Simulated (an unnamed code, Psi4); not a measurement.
Psi4 was given this input:
```
memory 2 GB

molecule mol {
0 1
  Al    1.255376   -0.045206    0.018415
  Al   -1.255429    0.045216    0.014302
  C    -0.083846    1.758546   -0.190752
  H     0.882344    2.036880    0.278913
  H    -0.801847    2.463166    0.254567
  H    -0.000856    2.031689   -1.249845
  F     1.958037    0.049307    1.503132
  F     2.192985    0.176484   -1.314017
  C     0.084464   -1.758670   -0.189330
  H    -0.883249   -2.036698    0.277372
  H     0.801012   -2.462998    0.258782
  H     0.004918   -2.032505   -1.248509
  F    -1.962915   -0.048327    1.496788
  F    -2.188700   -0.177345   -1.321026
}

set basis sto-3g
set reference rhf
set freeze_core true
set mp2_type conv
set scf_type pk
set puream true
set d_convergence 1e-8

energy('ccsd(t)')
print_variables()
```

Problem. Convert this to an input for the unnamed code.

Solution. One answer among several that fit: 
Unnamed-code input:
```yaml
crystal:
  periodic: [false, false, false]
  atoms:
    - {symbol: Al, position_ang: [1.25537555, -0.04520550, 0.01841484]}
    - {symbol: Al, position_ang: [-1.25542875, 0.04521618, 0.01430249]}
    - {symbol: C, position_ang: [-0.08384632, 1.75854606, -0.19075182]}
    - {symbol: H, position_ang: [0.88234424, 2.03687963, 0.27891306]}
    - {symbol: H, position_ang: [-0.80184652, 2.46316570, 0.25456678]}
    - {symbol: H, position_ang: [-0.00085581, 2.03168938, -1.24984540]}
    - {symbol: F, position_ang: [1.95803689, 0.04930675, 1.50313152]}
    - {symbol: F, position_ang: [2.19298523, 0.17648401, -1.31401683]}
    - {symbol: C, position_ang: [0.08446437, -1.75867018, -0.18932952]}
    - {symbol: H, position_ang: [-0.88324881, -2.03669797, 0.27737232]}
    - {symbol: H, position_ang: [0.80101176, -2.46299805, 0.25878191]}
    - {symbol: H, position_ang: [0.00491839, -2.03250526, -1.24850878]}
    - {symbol: F, position_ang: [-1.96291507, -0.04832707, 1.49678753]}
    - {symbol: F, position_ang: [-2.18870037, -0.17734453, -1.32102635]}
basis:
  gaussian:
    orbitals: STO-3G
magnetization: {spin_polarized: false}
correlation: {method: ccsd_t, electrons: outside_noble_gas}
accuracy: high
```

Both were run: Psi4 gave -948.950897 Eh and the unnamed code -948.950897 Eh, 0.000 mEh apart.
